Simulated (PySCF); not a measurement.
**A survey of 29Si NMR shifts**

- GIAO PBE0/pcSseg-1 shieldings
- GFN2-xTB structure
- code: PySCF 2.14.0 with density-fitted response routines
- in vacuum, non-relativistic, a single conformation, one averaged value for each set of equivalent atoms

Shieldings were converted by a linear fit to measured shifts: 29Si: δ = 279.94 − 0.822σ (rms 8.9 ppm, 72 shifts, 25.8 ppm with the 6 outliers that the fit left out vs TMS, solution or neat liquid). Occasional misses reach two or three times the rms, and more in compound classes unlike the fitted ones.

Question: Give the 29Si shifts of `C=N[SiH2]N([SiH3])[SiH2]CC`, `C=C[Si@@H]([SiH2]N)N(C)[SiH3]`.

Answer: 
```
                                                      compound                         environment  δ (ppm)
    [CH2:1]=[N:2][SiH2:3][N:4]([SiH3:5])[SiH2:6][CH2:7][CH3:8]    Si6: silicon bonded to C, N, 2 H    -29.2
    [CH2:1]=[N:2][SiH2:3][N:4]([SiH3:5])[SiH2:6][CH2:7][CH3:8]     Si3: silicon bonded to 2 N, 2 H    -30.5
    [CH2:1]=[N:2][SiH2:3][N:4]([SiH3:5])[SiH2:6][CH2:7][CH3:8]       Si5: silicon bonded to N, 3 H    -47.4
[CH2:1]=[CH:2][Si@@H:3]([SiH2:4][NH2:5])[N:6]([CH3:7])[SiH3:8]  Si3: silicon bonded to C, N, Si, H    -24.1
[CH2:1]=[CH:2][Si@@H:3]([SiH2:4][NH2:5])[N:6]([CH3:7])[SiH3:8]       Si8: silicon bonded to N, 3 H    -46.2
[CH2:1]=[CH:2][Si@@H:3]([SiH2:4][NH2:5])[N:6]([CH3:7])[SiH3:8]   Si4: silicon bonded to N, Si, 2 H    -47.8
```

Question: Order these by 29Si shift, lowest first.
A. C#C/C=N/[SiH2]P
B. FC[C@@H]1CCC[Si@]1(F)P
C. COC[SiH]1COC1

Answer: A (-43.0 ppm, silicon bonded to N, P, 2 H), C (-7.3 ppm, silicon bonded to 3 C, H, in a 4-membered ring), B (50.9 ppm, silicon bonded to 2 C, F, P, in a 5-membered ring).

Cost: 5 timed runs behind this (PBE0/pcSseg-1 NMR shielding; inputs of 12 to 22 atoms) took 19 s to 1.9 min of wall time each (median 55 s), on one thread of various Arm Neoverse and Intel Xeon processors. The hosts were shared, so the times are rough.
